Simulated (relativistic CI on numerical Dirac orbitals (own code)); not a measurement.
Calculated at this level of theory: Dirac-Coulomb-Breit CI, separate exchange-only KLI orbitals for each configuration, a model potential for QED, unscaled Slater integrals (own radial code, finite nucleus).

Configuration list (outside the closed core [Ar] 3d10): 4s2.4p6.4d10.4f, 4s2.4p6.4d9.4f2, 4s2.4p5.4d10.4f2, 4s2.4p6.4d10.5s, 4s2.4p6.4d10.5p, 4s.4p6.4d10.4f2, 4s2.4p6.4d9.4f.5s, 4s2.4p6.4d10.5d, 4s2.4p6.4d9.4f.5p, 4s2.4p6.4d10.5f, 4s2.4p6.4d10.5g, 4s2.4p5.4d10.4f.5s, 4s2.4p6.4d10.6s, 4s2.4p6.4d9.4f.5f, 4s2.4p6.4d10.6p, 4s2.4p6.4d10.6d, 4s2.4p6.4d10.6f, 4s.4p6.4d10.5s2, 4s2.4p6.4d10.7s, 4s2.4p6.4d10.7p, 4s.4p6.4d10.4f.5p, 4s.4p6.4d10.5p2, 4s2.4p6.4d10.8s, 4p6.4d10.4f3, 4p6.4d9.4f4, 4p5.4d10.4f4, 4p6.4d9.4f3.5s. Double excitations out of closed p, d and f shells are left out; levels of such configurations are missing from the list, as are those of other unlisted configurations, and high levels can miss mixing partners. These lack a partner that the ground configuration has and come out too high: 4s2.4p6.4d9.4f.5p, 4s2.4p5.4d10.4f.5s, 4s2.4p6.4d9.4f.5f.

At this charge energies of transitions that change n are usually good to better than 1 %, and those within a shell (Δn = 0) to a few per cent.

Outline of the computed level scheme of Lr LVII. Lowest level of each configuration: 4s2.4p6.4d10.4f 2F°_5/2 at 0.000 eV; 4s2.4p6.4d9.4f2 4F_5/2 at 338.773 eV.

Some strong electric-dipole decays among the lowest 45 levels: 4s2.4p6.4d9.4f2 4G_5/2 → 4s2.4p6.4d10.4f 2F°_5/2 (9.2e+11 s⁻¹); 4s2.4p6.4d9.4f2 2D_5/2 → 4s2.4p6.4d10.4f 2F°_5/2 (2.2e+10 s⁻¹); 4s2.4p6.4d9.4f2 4P_3/2 → 4s2.4p6.4d10.4f 2F°_5/2 (1.6e+10 s⁻¹); 4s2.4p6.4d9.4f2 4F_5/2 → 4s2.4p6.4d10.4f 2F°_5/2 (1.1e+10 s⁻¹); 4s2.4p6.4d9.4f2 4F_9/2 → 4s2.4p6.4d10.4f 2F°_7/2 (8.5e+09 s⁻¹); 4s2.4p6.4d9.4f2 2D_5/2 → 4s2.4p6.4d10.4f 2F°_5/2 (5.0e+09 s⁻¹); 4s2.4p6.4d9.4f2 4D_7/2 → 4s2.4p6.4d10.4f 2F°_5/2 (4.8e+09 s⁻¹); 4s2.4p6.4d9.4f2 2D_3/2 → 4s2.4p6.4d10.4f 2F°_5/2 (4.8e+09 s⁻¹).

LS names give the leading component of a level, which can be under half, so a name can repeat, a term be missing and a line seem to break the LS rules.

The run behind this took 5 s of wall time on one thread of Intel Xeon Platinum 8259CL (Skylake/Cascade Lake). The host was shared with other jobs, which can slow a run.
